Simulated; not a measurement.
Results of a calculation; reference values are marked as such.
Task: Species: Po4+. Configuration: [Xe] 4f14 5d10 6p2 (not the ground configuration). Level of theory: Dirac Kohn-Sham, PBEsol, spin-unpolarised, spherical densities, point nucleus; open shells fill j = l - 1/2 first (a radial shooting solver on a logarithmic mesh with Libxc functionals). Some entries of the table are withheld. Estimate them.

orbital,occ.,eigenvalue (hartree),<1/r> (bohr^-1),<r^2> (bohr^2)
1s1/2,2,-3422.350,105.4,0.0003354
2s1/2,2,-618.4088,26.15,0.005017
2p1/2,2,-594.4438,26.08,0.003518
2p3/2,4,-504.1965,20.52,0.004696
3s1/2,2,-151.2652,9.577,(1)
3p1/2,2,-140.4395,(2),(3)
3p3/2,4,-120.1645,(4),(5)
3d3/2,4,-102.5102,7.926,(6)
3d5/2,6,-98.22896,7.607,(7)
4s1/2,2,-36.38550,4.077,0.1546
4p1/2,2,-31.66134,(8),0.1563
4p3/2,4,-26.62713,(9),0.1868
4d3/2,4,(10),3.269,0.1922
4d5/2,6,(11),3.157,0.2025
4f5/2,6,-8.05712,2.837,0.2161
5s1/2,2,-7.88008,1.722,0.7330
4f7/2,8,-7.83730,2.794,0.2221
5p1/2,2,-6.21443,1.603,0.8283
5p3/2,4,-5.20987,1.419,1.003
5d3/2,4,-2.85223,1.161,1.466
5d5/2,6,-2.72124,1.121,1.558
6s1/2,0,-2.03079,0.6963,3.888
6p1/2,2,-1.60226,0.6129,4.932
6p3/2,0,-1.44574,0.5562,5.857
6d3/2,0,-0.91645,0.4213,10.20
6d5/2,0,-0.89805,0.4131,10.62
5f5/2,0,-0.79381,0.5185,7.042
5f7/2,0,-0.78861,0.5115,7.189
7p1/2,0,-0.72872,0.3114,19.50

Result: 
(1) 3s1/2 <r^2> (bohr^2): 0.03248
(2) 3p1/2 <1/r> (bohr^-1): 9.482
(3) 3p1/2 <r^2> (bohr^2): 0.02945
(4) 3p3/2 <1/r> (bohr^-1): 8.024
(5) 3p3/2 <r^2> (bohr^2): 0.03574
(6) 3d3/2 <r^2> (bohr^2): 0.02716
(7) 3d5/2 <r^2> (bohr^2): 0.02886
(8) 4p1/2 <1/r> (bohr^-1): 3.966
(9) 4p3/2 <1/r> (bohr^-1): 3.461
(10) 4d3/2 eigenvalue (hartree): -18.96509
(11) 4d5/2 eigenvalue (hartree): -18.02589

Timing: the calculation behind this needed 0.22 s of wall time on one thread (processor not recorded).
